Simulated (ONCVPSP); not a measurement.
# How hard is this thulium (Tm) ONCV potential?

Tm, optimised norm-conserving Vanderbilt (ONCV), made with ONCVPSP 4.0.1 (PBE, scalar-relativistic). Core [Kr] 4d10, reference 4f13 5s2 5p6 6s1 (charge +1). Waves: 5s+6s: rc 2.15 bohr, ncon 4, nbas 9, qcut 4.6 1/bohr, 3 projectors, debl 1.1 Ha; 5p: rc 1.80 bohr, ncon 3, nbas 6, qcut 7.9 1/bohr, 2 projectors, debl 1.1 Ha; d scattering state at 0.15 Ha: rc 1.90 bohr, ncon 4, nbas 8, qcut 5 1/bohr, 1 projector; 4f: rc 0.65 bohr, ncon 5, nbas 8, qcut 19.9 1/bohr, local. Local part: the f channel. Core correction: Teter function, fcfact 2.25, rcfact 1.35.

In the p channel the program set the typed energies aside and used -1.235, 0.250 Ha. In the d channel the program set the typed energies aside and used 0.050 Ha.

Task: For each optimised wave give the share of its norm inside rc, the residual kinetic energy above qcut (Ha) and the cutoffs (Ha) for errors of 10, 1, 0.1 and 0.01 mHa per electron.

Result:

```json
{"wave": "5s", "norm inside rc": "0.971", "residual KE": "4.4e-05", "10 mHa": "3.5", "1 mHa": "5.2", "0.1 mHa": "9.4", "0.01 mHa": "40.6"}
{"wave": "6s", "norm inside rc": "0.089", "residual KE": "9.2e-05", "10 mHa": "2.9", "1 mHa": "6.6", "0.1 mHa": "10.7", "0.01 mHa": "41.2"}
{"wave": "s projector 3", "norm inside rc": "0.147", "residual KE": "4.4e-04", "10 mHa": "4.0", "1 mHa": "9.3", "0.1 mHa": "16.3", "0.01 mHa": "37.8"}
{"wave": "5p", "norm inside rc": "0.769", "residual KE": "9.5e-07", "10 mHa": "12.8", "1 mHa": "19.3", "0.1 mHa": "23.6", "0.01 mHa": "27.0"}
{"wave": "p projector 2", "norm inside rc": "0.110", "residual KE": "3.3e-07", "10 mHa": "7.0", "1 mHa": "18.6", "0.1 mHa": "23.3", "0.01 mHa": "26.9"}
{"wave": "d projector 1", "norm inside rc": "0.112", "residual KE": "3.4e-05", "10 mHa": "6.1", "1 mHa": "8.9", "0.1 mHa": "11.4", "0.01 mHa": "15.8"}
{"wave": "4f", "norm inside rc": "0.473", "residual KE": "3.3e-02", "10 mHa": "323.1", "1 mHa": "573.6", "0.1 mHa": "648.4", "0.01 mHa": "not reached"}
```

The occupied waves need 574 Ha and 648 Ha for 1 and 0.1 mHa. Note: ghosts flagged at negative energy: s at -1605.4 eV, s at -90.1 eV, p at -959.1 eV, d at -426.1 eV; GHOST(+) flagged for p at 193.0 eV. A true bound ghost makes a file unfit for plane-wave use. Tests left out (the all-electron energies of this program are off by 10 to 40 meV for near-neutral 4f atoms).

Time and hardware: the ONCVPSP run behind this needed 5 s of wall time on one thread (processor not recorded).
